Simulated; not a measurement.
Y2(mu-F)2(F)4 (F6Y2), SMILES [F][Y]([F])[F].[F][Y]([F])[F] (of the two monomers; the molecule is their bridged dimer), neutral, multiplicity 1.

Geometry optimised at B3LYP-D3(BJ)/def2-SVP. The def2 effective core potentials stand for the cores of Y; spin–orbit coupling is left out.

Two levels are set side by side: PBE/def2-SVPD and CAM-B3LYP/def2-SVPD. Energy differences of separate SCF runs at the same geometry; the states with an electron removed or added have multiplicity 2 and 2. Differences are taken from unrounded values.

| quantity | CAM-B3LYP | PBE | PBE minus CAM-B3LYP |
|---|---|---|---|
| vertical ionisation energy (eV) | 13.43 | 11.58 | -1.84 |
| vertical electron affinity (eV) | 0.57 | 0.79 | 0.22 |
| vertical singlet–triplet gap (eV) | 8.30 | 6.63 | -1.67 |
